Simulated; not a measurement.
Reactions of `C[SiH2][S][Zn][F]`.

Gas-phase electronic energies from the program, PBE0-D4/def2-TZVP geometries. CCSD(T)/CBS is the MP2 limit (def2-TZVPP, def2-QZVPP) plus CCSD(T) − MP2 in def2-TZVPP, frozen cores. This one scheme is used for every species, atoms too. For atomizations the MP2-based limit and the directly extrapolated one differ by several kJ/mol either way, and by 10 to 25 for some Ge, Se and Sn compounds, so smaller differences from it don't rank the levels. Double bonds are as drawn, so ΔE can hold a change between cis and trans. Open shells (•) are unrestricted, without spin–orbit coupling. Spin–orbit coupling would lower the free atoms: a little for C, F, S, Si. Scalar relativity is left out up to krypton. One conformer a species, not always the lowest.

Order these by ΔE at CCSD(T)/CBS, lowest first. (Best estimate.)
A. `C[SiH2][S][Zn][F]` + CH₃NH₂ → `C[SiH2]N` + `C[S][Zn][F]`
B. `C[SiH2][S][Zn][F]` + `CN[SiH](O)O` → `C[SiH2]N[SiH](O)O` + `C[S][Zn][F]`
C. `C[SiH2][S][Zn][F]` + `BS[SiH2]C` → `BS[SiH2][SiH2]C` + `C[S][Zn][F]`
D. `C[SiH2][S][Zn][F]` → C• + F• + 5 H• + S• + Si• + Zn (atom)
E. `C[SiH2][S][Zn][F]` + `C/N=C\F` → `C[SiH2]/N=C/F` + `C[S][Zn][F]`
F. `C[SiH2][S][Zn][F]` + `C=COC` → `C[O][Zn][F]` + `C=CS[SiH2]C`
G. `C[SiH2][S][Zn][F]` + `CCSC` → `C[CH2][Zn][F]` + `C[SiH2]SSC`

B (-0.05 eV), A (+0.05 eV), E (+0.21 eV), F (+0.84 eV), G (+1.06 eV), C (+1.42 eV), D (+33.64 eV).

Largest T1 diagnostic: 0.017, for `C[O][Zn][F]`.

Wall-clock times of runs on species here (7 to 15 atoms): PBE0-D4/def2-TZVPP single point (16 runs), 1.1 to 13 s each on 2 to 4 threads, plus one NVIDIA H100 GPU for 2 of the runs; PBE0-D4/def2-TZVP vibrational analysis (12 runs), 25 s to 3.3 min each on 2 to 4 threads, plus one NVIDIA H100 GPU for one of the runs. They ran on various AMD EPYC, Arm Neoverse and Intel Xeon processors (where recorded). Some hosts and some GPUs were shared with other jobs. The program was a development build.
